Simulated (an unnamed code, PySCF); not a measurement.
The unnamed code was given this input:
Unnamed-code input:
```yaml
crystal:
  periodic: [false, false, false]
  atoms:
    - {symbol: In, position_ang: [0.67888364, 0.06652861, -0.69612071]}
    - {symbol: C, position_ang: [-0.46143151, -1.12339563, 1.33101063]}
    - {symbol: C, position_ang: [-1.46846475, -0.97907176, 0.36270627]}
    - {symbol: C, position_ang: [-1.74447993, 0.39106146, 0.22447001]}
    - {symbol: C, position_ang: [-0.90803345, 1.09352650, 1.10733967]}
    - {symbol: C, position_ang: [-0.11506591, 0.15754054, 1.79121939]}
    - {symbol: H, position_ang: [-0.10797184, -2.05865723, 1.74028790]}
    - {symbol: H, position_ang: [-2.02090592, -1.78450338, -0.09907782]}
    - {symbol: H, position_ang: [-2.54521715, 0.81816594, -0.36166782]}
    - {symbol: H, position_ang: [-0.95632523, 2.15255020, 1.31540836]}
    - {symbol: H, position_ang: [0.54997521, 0.37457570, 2.61448844]}
basis:
  gaussian:
    orbitals: STO-3G
hamiltonian:
  xc: b3lyp
accuracy: high
```

Q: Convert this to an input for PySCF.

A: This is not unique; one that fits is 
```python
from pyscf import gto, scf, dft

mol = gto.Mole()
mol.atom = '''
    In    0.678884    0.066529   -0.696121
    C    -0.461432   -1.123396    1.331011
    C    -1.468465   -0.979072    0.362706
    C    -1.744480    0.391061    0.224470
    C    -0.908033    1.093527    1.107340
    C    -0.115066    0.157541    1.791219
    H    -0.107972   -2.058657    1.740288
    H    -2.020906   -1.784503   -0.099078
    H    -2.545217    0.818166   -0.361668
    H    -0.956325    2.152550    1.315408
    H     0.549975    0.374576    2.614488
'''
mol.basis = 'sto-3g'
mol.charge = 0
mol.spin = 0
mol.verbose = 4
mol.build()

mf = dft.RKS(mol)
mf.xc = 'b3lyp'
mf.grids.atom_grid = (99, 590)
mf.grids.prune = None
mf.kernel()
```

Both were run: the unnamed code gave -5875.987344 Eh and PySCF -5875.987343 Eh, 0.001 mEh apart.
